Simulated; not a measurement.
Values are calculated unless marked as measured or tabulated.
Ac, configuration [Rn] 6d1 7s2.

Level of theory: scalar-relativistic Kohn-Sham, LDA (Slater exchange, VWN5 correlation), spin-polarised, spherical densities, finite nucleus; open shells are filled with parallel spins first (spin-orbit coupling, left out, can overturn this in heavy ions); Fermi nuclear charge, rms radius 5.6697 fm (a radial shooting solver on a logarithmic mesh with Libxc functionals).

Energy parts (eV):
total: -698747.55
kinetic: 809985.30
electron-nucleus: -1759148.73
Hartree: 262164.38
exchange-correlation: -11748.50

Orbitals (lengths in bohr, moments of r in powers of bohr; r(max) is where P^2 peaks):
| orbital | occ. | eigenvalue (eV) | <r^2> | r(max) | <1/r> |
|---|---|---|---|---|---|
| 1s up | 1 | -106909.4 | 0.0002876 | 0.008625 | 115.6 |
| 1s down | 1 | -106909.4 | 0.0002876 | 0.008625 | 115.6 |
| 2s up | 1 | -19740.27 | 0.004316 | 0.05084 | 27.23 |
| 2s down | 1 | -19740.26 | 0.004316 | 0.05084 | 27.23 |
| 2p up | 3 | -16594.79 | 0.003793 | 0.04304 | 23.15 |
| 2p down | 3 | -16594.78 | 0.003793 | 0.04304 | 23.15 |
| 3s up | 1 | -4922.552 | 0.02765 | 0.1436 | 10.06 |
| 3s down | 1 | -4922.547 | 0.02765 | 0.1436 | 10.06 |
| 3p up | 3 | -4041.210 | 0.02928 | 0.1455 | 8.905 |
| 3p down | 3 | -4041.205 | 0.02928 | 0.1455 | 8.905 |
| 3d up | 5 | -3233.312 | 0.02432 | 0.1187 | 8.295 |
| 3d down | 5 | -3233.304 | 0.02432 | 0.1187 | 8.295 |
| 4s up | 1 | -1222.134 | 0.1289 | 0.3205 | 4.379 |
| 4s down | 1 | -1222.125 | 0.1289 | 0.3205 | 4.379 |
| 4p up | 3 | -933.6383 | 0.1494 | 0.3410 | 3.883 |
| 4p down | 3 | -933.6293 | 0.1494 | 0.3410 | 3.883 |
| 4d up | 5 | -629.0353 | 0.1641 | 0.3447 | 3.506 |
| 4d down | 5 | -629.0249 | 0.1641 | 0.3447 | 3.506 |
| 4f up | 7 | -301.0855 | 0.1688 | 0.3016 | 3.154 |
| 4f down | 7 | -301.0744 | 0.1688 | 0.3016 | 3.154 |
| 5s up | 1 | -262.5397 | 0.5697 | 0.6736 | 1.946 |
| 5s down | 1 | -262.5105 | 0.5697 | 0.6736 | 1.946 |
| 5p up | 3 | -175.1263 | 0.7267 | 0.7482 | 1.682 |
| 5p down | 3 | -175.0975 | 0.7267 | 0.7482 | 1.682 |
| 5d up | 5 | -80.1965 | 1.051 | 0.8573 | 1.372 |
| 5d down | 5 | -80.1643 | 1.050 | 0.8573 | 1.372 |
| 6s up | 1 | -40.8236 | 2.857 | 1.460 | 0.8198 |
| 6s down | 1 | -40.6751 | 2.845 | 1.459 | 0.8216 |
| 6p up | 3 | -20.3680 | 4.411 | 1.749 | 0.6516 |
| 6p down | 3 | -20.1035 | 4.378 | 1.745 | 0.6543 |
| 6d up | 1 | -2.5397 | 14.59 | 2.667 | 0.3680 |
| 6d down | 0 | -2.1669 | 15.34 | 2.660 | 0.3634 |
| 7s up | 1 | -4.2245 | 20.59 | 3.707 | 0.2930 |
| 7s down | 1 | -3.8934 | 21.36 | 3.739 | 0.2879 |

The highest occupied level is 6d up at -2.540 eV. The spin density at the nucleus is 0.068 e/bohr^3 (1s -0.005, 2s -0.141, 3s -0.016, 4s 0.071, 5s -0.082, 6s -5.212, 7s 5.452). Spin moment in Bohr magnetons: 1. Summed over all electrons, <r^2> = 110.3 bohr^2, which gives a Langevin (diamagnetic) susceptibility term of -87.3 x 10^-6 cm^3/mol. The electron density at the nucleus is 5.286e+06 e/bohr^3 (large components only). For comparison, the ionisation energy in NIST's Atomic Spectra Database is 5.380 eV (measured). In exact Kohn-Sham theory the highest level is minus the ionisation energy, but local and semilocal functionals leave it too shallow, through self-interaction and a potential that decays too fast; potentials with the right tail come closer. The density falls to 0.001 e/bohr^3 at r = 5.52 bohr.

The run behind this took 4.2 s on one thread (processor not recorded).
